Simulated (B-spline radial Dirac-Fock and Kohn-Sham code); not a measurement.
# Radiative decay of the 3d5/2 hole in Md⁶⁺

System: Md⁶⁺, [Rn] 5f9.

Level of theory: a relativistic independent-particle model: LDA orbitals of the hole state, radiative multipoles to third order, Auger rates from the Coulomb interaction with a continuum orbital, Dirac-Fock energies; an atomic code on a B-spline grid.

```
 line  multipole  energy (eV)  width (meV)  share (%)
M5-N3         E1       3190.7         7.71       2.50
M5-N6         E1       4001.4         13.3       4.32
M5-N7         E1       4020.4          261       84.8
M5-O3         E1       4335.1         1.94      0.629
M5-P3         E1       4619.9        0.385      0.125
M5-O6         E1       4622.8         1.13      0.368
M5-O7         E1       4625.5         22.3       7.24
```

The listed lines hold 100.0 % of the radiative rate. The radiative width is 0.308 eV in the length form and 0.309 eV in the velocity form; the two differ because the transition energies are not eigenvalue differences of the potential that gave the orbitals.

Values without a named source are computed, but for edge energies of neutral atoms, which are taken from tables.
